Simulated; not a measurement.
`CBB(N)Br` and `CCB(N)Br` differ in one atom or group.

PBE0-D4/def2-TZVP geometries, multiplicity 1. Each molecule was computed in one conformer, which needn't be the lowest.

Scalar relativity is left out up to krypton. Spin–orbit coupling is left out; it splits and shifts lone-pair levels of the heavy atoms by tenths of an eV.

| property | `CBB(N)Br` |
| --- | --- |
| zero-point energy (PBE0-D4/def2-TZVP) / kJ/mol | 212.5 |
| size of the dipole moment (ωB97M-V/def2-TZVPP) / D | 2.99 |
| HOMO energy (ωB97M-V/def2-TZVPP) / eV | -9.76 |
| HOMO energy (PBE0/def2-TZVPP) / eV | -7.57 |
| HOMO energy (PBE/def2-TZVPP) / eV | -6.31 |
| LUMO energy (ωB97M-V/def2-TZVPP) / eV | 0.69 |

(1) What does the change do to each property? (Best estimate.)

Answers

(1) The calculation gave: 
```csv
property,`CCB(N)Br`,shift
zero-point energy (PBE0-D4/def2-TZVP) / kJ/mol,257.9,45.4
size of the dipole moment (ωB97M-V/def2-TZVPP) / D,2.79,-0.20
HOMO energy (ωB97M-V/def2-TZVPP) / eV,-10.12,-0.36
HOMO energy (PBE0/def2-TZVPP) / eV,-7.87,-0.30
HOMO energy (PBE/def2-TZVPP) / eV,-6.58,-0.27
LUMO energy (ωB97M-V/def2-TZVPP) / eV,1.97,1.28
```

With PBE0 the HOMO falls by 0.30 eV and the LUMO rises by 1.58 eV, so the gap widens by about 1.88 eV. PBE moves the HOMO by -0.27 eV and ωB97M-V by -0.36 eV. The zero-point energy changes by 45.4 kJ/mol with +3 modes. Dipoles are sizes alone; their direction can turn.

Positive LUMOs are unbound, so they and the gaps depend on the basis.

Wall times of runs on species here (11 to 12 atoms): PBE0-D4/def2-TZVPP single point (2 runs), 3.7 to 4.1 s each; B97M-V/def2-TZVPP single point (2 runs), 12 to 13 s each; wB97M-V/def2-TZVPP single point (2 runs), 15 s each; PBE0-D4/def2-TZVP relaxation (2 runs), 35 to 49 s each; PBE0-D4/def2-TZVP vibrational analysis (2 runs), 2.9 to 3.3 min each. They ran on 4 threads of Arm Neoverse V1 or Arm Neoverse V2. The hosts were shared, so the times are rough. The program was a development build.
